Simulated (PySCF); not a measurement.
Computed vibrations of [Eu(C4H4)2]−

[Eu(C4H4)2]− (singlet in the valence; each metal's 4f electrons, 6 of them, lie in its core potential, out of spins and levels). PySCF 2.14.0, RKS B3LYP, Eu lcecp-1-SVP with ECP52, C def2-SVP, H def2-SVP; non-relativistic Hamiltonian with scalar-relativistic core potentials where named; density fitting; no spin-orbit coupling. Central differences of gradients.

```xyz
17

Eu    0.0000    0.0000    0.0000
C     0.9977    0.2698    2.4154
C    -0.2698    0.9977    2.4154
C    -0.9977   -0.2698    2.4154
C     0.2698   -0.9977    2.4154
H     2.0368    0.5509    2.6021
H    -0.5509    2.0368    2.6021
H    -2.0368   -0.5509    2.6021
H     0.5509   -2.0368    2.6021
C     0.9977   -0.2698   -2.4154
C    -0.2698   -0.9977   -2.4154
C    -0.9977    0.2698   -2.4154
C     0.2698    0.9977   -2.4154
H     2.0368   -0.5509   -2.6021
H    -0.5509   -2.0368   -2.6021
H    -2.0368    0.5509   -2.6021
H     0.5509    2.0368   -2.6021
```

Run from Python with OMP_NUM_THREADS=4. Where DIIS fails, smearing, a level shift and second-order steps follow.
It took 2.4 min on 4 threads of Arm Neoverse V2, with other jobs on the host.

What are the harmonic wavenumbers and infrared intensities?

Modes are labelled in D4; negative numbers are unstable modes, those under 60 cm⁻¹ near the noise; a finer grid moves soft modes by up to 10 cm⁻¹.
| cm⁻¹ | km/mol | symmetry |
| --- | --- | --- |
| -203 | – | e |
| -203 | – | e |
| -154 | – | e |
| -154 | – | e |
| -51 | – | e |
| -51 | – | e |
| -19 | – | a1 |
| 279 | 0.0 | a1 |
| 306 | 77.4 | a2 |
| 338 | 7.7 | e |
| 338 | 7.7 | e |
| 340 | 134.8 | e |
| 340 | 134.8 | e |
| 613 | 0.0 | b2 |
| 619 | 0.0 | b1 |
| 679 | 376.4 | a2 |
| 685 | 0.0 | a1 |
| 717 | 0.0 | b2 |
| 722 | 0.0 | b1 |
| 891 | 15.6 | e |
| 891 | 15.6 | e |
| 895 | 92.9 | e |
| 895 | 92.9 | e |
| 943 | 0.0 | b2 |
| 943 | 0.0 | b1 |
| 946 | 0.0 | b2 |
| 948 | 0.0 | b1 |
| 1160 | 0.0 | a2 |
| 1160 | 0.0 | a1 |
| 1216 | 0.0 | b1 |
| 1218 | 0.0 | b2 |
| 1242 | 10.1 | a2 |
| 1245 | 0.0 | a1 |
| 1313 | 31.2 | e |
| 1313 | 31.2 | e |
| 1314 | 21.6 | e |
| 1314 | 21.6 | e |
| 3168 | 0.0 | b2 |
| 3168 | 0.0 | b1 |
| 3182 | 17.0 | e |
| 3182 | 17.0 | e |
| 3183 | 0.2 | e |
| 3183 | 0.2 | e |
| 3210 | 19.4 | a2 |
| 3210 | 0.0 | a1 |

Is this a minimum?

No: 6 unstable (and 1 more above −25 cm⁻¹, within the noise); the lowest moves the atoms so:
```
Eu  -0.01  0.01  0.00
C   -0.01 -0.01  0.18
C    0.05  0.01  0.00
C   -0.01 -0.01 -0.18
C    0.05  0.01  0.00
H    0.10  0.03 -0.45
H    0.04  0.01 -0.06
H    0.10  0.03  0.45
H    0.04  0.01  0.06
C   -0.01 -0.04 -0.10
C    0.04  0.01 -0.15
C   -0.01 -0.04  0.10
C    0.04  0.01  0.15
H    0.05 -0.04  0.20
H    0.00 -0.09  0.40
H    0.05 -0.04 -0.20
H    0.00 -0.09 -0.40
```

An lcecp potential fixes the number of 4f electrons, so in runs with it no electron can move into or out of that shell.
